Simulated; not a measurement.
`CB(F)[NH][AlH2]` + NH₃ → `CB(N)F` + `[NH2][AlH2]` at 700 K and 1 bar (ligand exchange at a B–N bond).

Gas-phase electronic energies from the program, PBE0-D4/def2-TZVP geometries. CCSD(T)/CBS is the MP2 limit (def2-TZVPP, def2-QZVPP) plus CCSD(T) − MP2 in def2-TZVPP, frozen cores. This one scheme is used for every species. Each species was taken in one conformer, which may not be the lowest. Close contacts that the SMILES don't draw, and that count in the energies: Al···F 2.01 Å in `CB(F)[NH][AlH2]`.

```csv
species,CCSD(T)/CBS energy (Eh),H − E (kJ/mol),S (J/(mol·K))
`CB(F)[NH][AlH2]`,-463.11231,276.9,461.7
NH₃,-56.50880,116.9,226.5
`CB(N)F`,-220.47660,246.7,387.6
`[NH2][AlH2]`,-299.14566,147.5,319.0
```

H − E and S are ideal-gas, rigid-rotor, harmonic terms from PBE0-D4/def2-TZVP, for one conformer and one mirror image of each species. 1 Eh = 2625.50 kJ/mol, R = 8.31446 J/(mol·K).

Task: By hand: ΔE, ΔH, ΔS and ΔG.

Result: ΔE = (-220.47660) + (-299.14566) − (-463.11231) − (-56.50880) = -0.00115 Eh = -3.0 kJ/mol. Δ(H − E) = 246.7 + 147.5 − 276.9 − 116.9 = 0.4, so ΔH = -2.6 kJ/mol. ΔS = 387.6 + 319.0 − 461.7 − 226.5 = 18.4 J/(mol·K). ΔG = -2.6 − 700 × (18.4)/1000 = -15.5 kJ/mol.

Task: By hand: the equilibrium constant, and the temperature at which ΔG would vanish if ΔH and ΔS stayed fixed.

Result: log₁₀ K = −ΔG/(RT ln 10) = 1.2. ΔH and −TΔS have one sign here, so there is no such temperature.

TΔS isn't small against ΔH here. A doubt of 5 kJ/mol in ΔE shifts log₁₀ K by 0.4 here. Other conformers and mirror images would add mixing entropy, several J/(mol·K) or more a flexible species. These are equilibria of isolated gas molecules and say nothing of rates. Largest T1 diagnostic: 0.012 (customary marks: 0.02 for closed shells, 0.045 for open ones).

Wall times of runs on species here (4 to 11 atoms): PBE0-D4/def2-TZVPP single point (4 runs), 0.46 to 2.8 s each; MP2/def2-QZVPP single point (2 runs), 13 to 14 s each; PBE0-D4/def2-TZVP relaxation (4 runs), 2.4 to 23 s each; PBE0-D4/def2-TZVP vibrational analysis (4 runs), 7.5 s to 1.7 min each. They ran on 2 to 4 threads of AMD EPYC 7R13 or Arm Neoverse V2 (where recorded). Some hosts were shared, so the times are rough. The program was a development build.
